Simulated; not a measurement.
Values are calculated unless marked as measured or tabulated.
Effect of the nuclear size on neutral mendelevium, [Rn] 5f13 7s2. Code: a radial shooting solver on a logarithmic mesh with Libxc functionals. Model: Dirac Kohn-Sham, relativistic LDA (MacDonald-Vosko exchange, VWN5 correlation), spin-unpolarised, spherical densities, finite nucleus; open shells are shared between the two j in proportion to 2j + 1; Fermi nuclear charge, rms radius 5.89 fm. The rms radius is varied about that value; shifts are against it.

| rms radius (fm) | total energy shift (eV) | density at nucleus (e/bohr^3) | 1s1/2 shift (meV) | 2s1/2 shift (meV) | 5p1/2 shift (meV) | 6s1/2 shift (meV) | 6p1/2 shift (meV) | 7s1/2 shift (meV) | 7p1/2 (empty) shift (meV) |
|---|---|---|---|---|---|---|---|---|---|
| 4.7314 | -317 | 1.52e+07 | -118000 | -22000 | -37.0 | -75.7 | -0.816 | -3.17 | 2.10 |
| 5.6623 | -64.3 | 1.339e+07 | -24000 | -4460 | -7.55 | -15.4 | -0.172 | -0.643 | 0.426 |
| 5.8921 | 0 | 1.302e+07 | 0.000 | 0.000 | 0.000 | 0.000 | 0.000 | 0.000 | 0.000 |
| 6.1042 | 60.0 | 1.269e+07 | 22400 | 4160 | 7.06 | 14.3 | 0.163 | 0.599 | -0.397 |
| 6.8348 | 271 | 1.172e+07 | 101000 | 18800 | 32.1 | 64.7 | 0.759 | 2.71 | -1.79 |

Slopes of the eigenvalues against <r^2> in GHz/fm^2, as finite differences over the two radii next to the reference (eigenvalue slopes, not the field-shift constants of lines): 1s1/2 2150000, 2s1/2 401000, 5p1/2 679, 6s1/2 1380, 6p1/2 15.6, 7s1/2 57.8, 7p1/2 (empty) -38.2.

Time and hardware: 5 timed runs behind this took 0.22 s of wall time each, on one thread (processor not recorded).
